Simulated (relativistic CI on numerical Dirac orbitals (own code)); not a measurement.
# Electric-dipole lines of Bh72+

Computed by Dirac-Coulomb-Breit CI, orbitals from a KLI potential per configuration, model QED, unscaled Slater integrals (own radial code, finite nucleus).

CI space (outside the closed core [Ar] 3d10): 4s2 4p5, 4s2 4p4 4d, 4s 4p6, 4s2 4p4 4f, 4s 4p5 4d, 4s 4p5 4f, 4s2 4p3 4d 4f, 4s 4p4 4d2, 4p6 4d, 4p6 4f, 4p5 4d2, 4p4 4d3, 4p4 4d2 4f. Double excitations out of closed p, d and f shells are left out; levels of such configurations are missing from the list, as are those of other unlisted configurations, and high levels can miss mixing partners.

```
λ vac (nm)                     Lower                        Upper   A (s⁻¹)  log gf  S velocity/length
    1.2057       4s2 4p5 2P°_3/2 [1]    4s2 4p3 4d 4f 4G_5/2 [43]  6.25e+12   -0.09               0.95
    1.2105       4s2 4p5 2P°_3/2 [1]       4s2 4p4 4d 2P_1/2 [41]  3.77e+13    0.22               0.93
    1.2169       4s2 4p5 2P°_3/2 [1]       4s2 4p4 4d 2P_3/2 [40]  1.98e+13    0.24               0.89
    1.2202       4s2 4p5 2P°_3/2 [1]       4s2 4p4 4d 2D_5/2 [38]  1.66e+13    0.35               0.92
    1.2241       4s2 4p5 2P°_3/2 [1]    4s2 4p3 4d 4f 2F_5/2 [36]  5.09e+12   -0.16               0.94
    1.2923     4s2 4p4 4d 4D_3/2 [2]      4s 4p5 4d 2P°_1/2 [114]  1.59e+13   -0.10               1.04
    1.2942     4s2 4p4 4d 2F_7/2 [7]      4s 4p5 4d 2F°_7/2 [127]  6.78e+12    0.13               1.06
    1.2964     4s2 4p4 4d 4D_5/2 [3]      4s 4p5 4d 2D°_3/2 [117]  1.62e+13    0.21               1.04
    1.2966     4s2 4p4 4d 4F_9/2 [8]      4s 4p5 4d 2F°_7/2 [127]  1.72e+13    0.54               1.04
    1.3016     4s2 4p4 4d 2F_7/2 [5]      4s 4p5 4d 2F°_5/2 [116]  2.23e+13    0.53               1.05
    1.3156    4s2 4p4 4d 2D_5/2 [12]      4s 4p5 4d 2P°_3/2 [130]  2.15e+13    0.35               1.06
    1.3173    4s2 4p4 4d 2D_5/2 [10]      4s 4p5 4d 2D°_5/2 [128]  1.87e+13    0.46               1.08
    1.3211     4s2 4p4 4d 2D_3/2 [6]      4s 4p5 4d 2D°_3/2 [117]  1.39e+13    0.16               1.09
    1.3238     4s2 4p4 4d 2D_3/2 [6]      4s 4p5 4d 2F°_5/2 [116]  8.92e+12    0.15               1.07
    1.3239     4s2 4p4 4d 2F_7/2 [7]      4s 4p5 4d 4D°_7/2 [125]  5.42e+12    0.06               1.06
    1.3293     4s2 4p4 4d 2F_7/2 [7]      4s 4p5 4d 2D°_5/2 [124]  1.29e+13    0.31               1.07
    1.3349     4s2 4p4 4d 4D_5/2 [3]      4s 4p5 4d 4D°_5/2 [102]  1.05e+13    0.23               1.06
    1.3355     4s2 4p4 4d 2F_7/2 [5]      4s 4p5 4d 2F°_7/2 [103]  1.25e+13    0.43               1.09
    1.3458       4s2 4p5 2P°_3/2 [1]           4s 4p6 2S_1/2 [26]  1.44e+13   -0.11               1.06
    1.3494     4s2 4p4 4d 4F_9/2 [8]      4s 4p5 4d 4F°_9/2 [123]  1.15e+13    0.50               1.10
    2.6890     4s2 4p4 4d 4D_5/2 [3]      4s2 4p4 4f 4F°_7/2 [16]  1.15e+12    0.00               1.17
    2.6921     4s2 4p4 4d 2F_7/2 [5]      4s2 4p4 4f 2G°_9/2 [17]  1.57e+12    0.23               1.21
    2.7781   4s2 4p4 4f 2F°_7/2 [23]   4s2 4p3 4d 4f 2G_9/2 [118]  2.27e+12    0.42               0.76
    2.7822       4s2 4p5 2P°_3/2 [1]       4s2 4p4 4d 2D_5/2 [12]  4.03e+12    0.45               0.84
    2.7849   4s2 4p4 4f 2G°_9/2 [17]   4s2 4p3 4d 4f 2H_11/2 [89]  3.23e+12    0.65               0.79
    2.8110   4s2 4p4 4f 4F°_7/2 [16]    4s2 4p3 4d 4f 2G_9/2 [86]  2.60e+12    0.49               0.80
    2.8179  4s2 4p4 4f 4G°_11/2 [21]  4s2 4p3 4d 4f 4H_13/2 [108]  2.64e+12    0.64               0.80
    2.8216       4s2 4p5 2P°_3/2 [1]       4s2 4p4 4d 2P_3/2 [11]  2.91e+12    0.14               0.76
    3.3319     4s2 4p4 4d 2F_7/2 [7]      4s2 4p4 4f 2G°_9/2 [20]  7.74e+11    0.11               1.20
    3.3352     4s2 4p4 4d 4F_9/2 [8]     4s2 4p4 4f 4G°_11/2 [21]  9.06e+11    0.26               1.23
```

Terms are leading LS components. Brackets give the number of a level in order of energy, since labels repeat. The list gives strong lines, with weight on those to low levels, among the lowest 200 of 2132 levels, so that lines to higher ones, which can be the strongest, are missing. Levels whose partners in the same complex of configurations lie outside the list can be far off, and so can their lines. Rates are taken at the computed energies, electric ones in the length gauge. A velocity-to-length ratio far from 1 marks an uncertain rate.

At this charge energies of transitions that change n are usually good to better than 1 %, and those within a shell (Δn = 0) to a few per cent.

LS names give the leading component of a level, which can be under half, so a name can repeat, a term be missing and a line seem to break the LS rules.

The calculation behind this took 2.4 s (wall time) on one thread of Arm Neoverse N1. The host was shared with other jobs.
